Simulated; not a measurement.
Molecular dynamics of H21O10F

The input (input.yaml):

```yaml
accuracy: low
crystal:
  lattice:
    - [6.938232, 0.0, 0.0]
    - [0.0, 6.938232, 0.0]
    - [0.0, 0.0, 6.938232]
  atoms:
    - { symbol: O, position: [0.35048269, 0.44981143, 0.78766727] }
    - { symbol: H, position: [0.45309331, 0.54949403, 0.79632205] }
    - { symbol: H, position: [0.30708257, 0.45651253, 0.65377283] }
    - { symbol: O, position: [0.80743366, 1.10432173, 0.74471425] }
    - { symbol: H, position: [0.75293746, 1.11821598, 0.61418824] }
    - { symbol: H, position: [0.84257905, 0.96673222, 0.75616503] }
    - { symbol: O, position: [0.26943019, 0.87094388, 0.06223507] }
    - { symbol: H, position: [0.37537265, 0.96623326, 0.03008373] }
    - { symbol: H, position: [0.21547568, 0.83981621, -0.06724073] }
    - { symbol: O, position: [0.1335585, 0.14043828, 0.31854372] }
    - { symbol: H, position: [0.04075919, 0.22209145, 0.24483933] }
    - { symbol: H, position: [0.1638403, 0.03602042, 0.22430359] }
    - { symbol: O, position: [0.53525198, 0.1214377, 0.37529117] }
    - { symbol: H, position: [0.39639326, 0.14988394, 0.39105671] }
    - { symbol: H, position: [0.55282978, 0.14539581, 0.23490818] }
    - { symbol: O, position: [0.92515176, 0.36459702, 0.07669625] }
    - { symbol: H, position: [0.79462862, 0.4125601, 0.09849452] }
    - { symbol: H, position: [0.9168561, 0.30024759, -0.04941975] }
    - { symbol: O, position: [0.60624913, 0.76073462, 0.45382516] }
    - { symbol: H, position: [0.49434214, 0.68181849, 0.41169814] }
    - { symbol: H, position: [0.57100073, 0.90007738, 0.42148072] }
    - { symbol: O, position: [0.17194122, 0.87897717, 0.65770154] }
    - { symbol: H, position: [0.13483131, 0.99062812, 0.57813222] }
    - { symbol: H, position: [0.16450696, 0.77169423, 0.56410846] }
    - { symbol: O, position: [0.25925637, 0.60657577, 0.34882348] }
    - { symbol: H, position: [0.25839916, 0.69813472, 0.23516068] }
    - { symbol: H, position: [0.20704365, 0.48547261, 0.29645208] }
    - { symbol: O, position: [0.51159366, 0.16051208, 0.98658463] }
    - { symbol: H, position: [0.436275, 0.26078534, 0.91397333] }
    - { symbol: H, position: [0.61927018, 0.12722788, 0.89684872] }
    - { symbol: F, position: [0.64014752, 0.70085491, 0.78896323] }
    - { symbol: H, position: [0.6227365, 0.73201809, 0.63930437] }
basis:
  ecutwfc: 420.0
kpoints:
  mp_grid: { grid: [1, 1, 1] }
hamiltonian:
  xc: pbesol
scf:
  occupations: { method: fermi_dirac, width: 0.05 }
  lower_state_search: "off"
md:
  timestep: 0.5
  n_steps: 300
  ensemble: nvt_langevin
  temperature: 1000.0
  initial_velocities: maxwell_boltzmann
  seed: 916535
  friction: 0.02
```

Run as:

```bash
$ dft run input.yaml --threads 1 --pin off --max-ram 3072MiB --backend cpu --events-out ev --progress --plain --runs-dir out
```

It starts from a partly relaxed structure (largest force component 0.35 eV/Å).

Output, in part (step lines):

```
md step     0: t =     0.00 fs  T =   968.8 K  F+E_penalty+E_count = -6743.21035742 eV  E_kin = 4.007060 eV  (9 SCF iters)
md step     1: t =     0.50 fs  T =   962.7 K  F+E_penalty+E_count = -6743.08619263 eV  E_kin = 3.982125 eV  (8 SCF iters)
md step     2: t =     1.00 fs  T =   897.6 K  F+E_penalty+E_count = -6742.76900777 eV  E_kin = 3.712705 eV  (8 SCF iters)
md step     3: t =     1.50 fs  T =   809.1 K  F+E_penalty+E_count = -6742.37091236 eV  E_kin = 3.346793 eV  (8 SCF iters)
md step     4: t =     2.00 fs  T =   727.9 K  F+E_penalty+E_count = -6742.02595321 eV  E_kin = 3.010919 eV  (8 SCF iters)
md step     5: t =     2.50 fs  T =   730.9 K  F+E_penalty+E_count = -6741.84121435 eV  E_kin = 3.023332 eV  (6 SCF iters)
md step     6: t =     3.00 fs  T =   703.5 K  F+E_penalty+E_count = -6741.83333063 eV  E_kin = 2.909929 eV  (7 SCF iters)
md step     7: t =     3.50 fs  T =   711.5 K  F+E_penalty+E_count = -6741.91646642 eV  E_kin = 2.943111 eV  (7 SCF iters)
[... lines left out ...]
md step   300: t =   150.00 fs  T =   960.0 K  F+E_penalty+E_count = -6739.79282743 eV  E_kin = 3.970698 eV  (8 SCF iters)
```

The steps, from the saved trajectory:

| time (fs) | T (K) | potential energy less start (eV) |
| --- | --- | --- |
| 0.0 | 969 | 0.000 |
| 5.0 | 752 | 1.230 |
| 10.0 | 539 | 1.833 |
| 15.0 | 620 | 2.063 |
| 20.0 | 631 | 2.057 |
| 25.0 | 779 | 2.260 |
| 30.0 | 695 | 2.523 |
| 35.0 | 831 | 2.325 |
| 40.0 | 632 | 2.920 |
| 45.0 | 655 | 2.764 |
| 50.0 | 791 | 2.770 |
| 55.0 | 854 | 3.006 |
| 60.0 | 761 | 3.296 |
| 65.0 | 991 | 2.767 |
| 70.0 | 900 | 3.072 |
| 75.0 | 902 | 2.602 |
| 80.0 | 855 | 2.729 |
| 85.0 | 858 | 2.904 |
| 90.0 | 952 | 2.826 |
| 95.0 | 926 | 3.724 |
| 100.0 | 928 | 3.431 |
| 105.0 | 902 | 2.732 |
| 110.0 | 736 | 3.413 |
| 115.0 | 837 | 2.304 |
| 120.0 | 866 | 2.963 |
| 125.0 | 883 | 2.487 |
| 130.0 | 909 | 2.821 |
| 135.0 | 881 | 2.855 |
| 140.0 | 1046 | 3.157 |
| 145.0 | 1370 | 2.528 |
| 150.0 | 960 | 3.418 |

All steps were run. A run of 0.15 ps of so small a system gives no equilibrium averages. Limits of this set-up: coarse k mesh, low accuracy level.

Mean squared displacements from the first frame to the last, about the centre of mass: O 0.30 Å², H 0.97 Å², F 0.32 Å².

Last frame:

```xyz
32
Lattice="6.9382 0.0000 0.0000 0.0000 6.9382 0.0000 0.0000 0.0000 6.9382" Properties=species:S:1:pos:R:3
O 2.687 3.539 6.034
H 3.287 4.604 5.675
H 1.810 3.534 5.329
O 5.972 7.260 4.998
H 6.332 7.709 4.135
H 5.331 6.585 4.595
O 2.026 6.563 0.294
H 2.730 7.210 -0.221
H 1.506 6.175 -0.415
O 0.933 0.988 2.406
H 0.297 1.788 2.406
H 0.529 0.685 1.567
O 3.764 1.003 2.705
H 2.804 1.331 2.740
H 3.925 1.311 1.675
O 6.769 2.969 0.918
H 5.987 3.433 0.579
H 7.194 3.718 1.445
O 4.494 5.222 2.618
H 3.405 4.570 2.011
H 3.958 6.133 2.629
O 1.914 6.505 4.498
H 1.439 7.168 3.839
H 2.855 6.509 4.330
O 2.488 4.501 1.476
H 2.495 5.391 0.909
H 2.689 3.964 0.585
O 3.720 1.287 6.780
H 3.438 2.290 6.461
H 4.647 0.984 6.206
F 4.176 5.245 5.197
H 4.309 4.957 3.534
```

Run time: 9.6 min on 1 thread of Arm Neoverse V1, on a shared host, peak memory 0.38 GiB.
